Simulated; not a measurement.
A geometry optimisation was started from the structure below. Ru(O)4 (intended: SMILES [O]=[Ru](=[O])(=[O])=[O]), positions of Ru1 and O4 exchanged.

```xyz
5

Ru    -0.9130    -0.9925    -0.8675
O      1.1278     0.6463    -0.9400
O      0.6994    -0.8173     1.1897
O      0.0004     0.0000    -0.0001
O     -0.9146     1.1635     0.6179
```
Charge 0, spin multiplicity 1.

The numbers are results of PBE0/def2-TZVP with def2 ECPs, restricted as run, not measurements.

After 25 energy evaluations the energy has fallen by 12.88 eV and it rearranges. Against the start: Newly counted as bonds: Ru1–O2 (2.62 → 1.65 Å), Ru1–O5 (2.62 → 1.65 Å), O3–O4 (1.60 → 1.24 Å). The end point (Cs): minimum.

Final geometry:
```xyz
5

Ru    -0.4092     0.1624    -0.4785
O      0.4620     0.0697    -1.8802
O      1.5189    -0.5794     1.5487
O      0.4195    -0.2300     1.0952
O     -1.9912     0.5773    -0.2852
```

Another start of this set ends 2.59 eV lower at this level (the intended structure, SMILES [O]=[Ru](=[O])(=[O])=[O]; Td). The multiplicity was held at 1; other spin states were not compared, and one may lie lower. Bonds are judged by distance (1.2 times the sum of covalent radii, 1.32 for bridging hydrogen, 1.5 where pieces are held stiffly; atoms across a flat four-ring of two O, N, S or halogen bridges, and doubly bridged s-block atoms, are not joined).
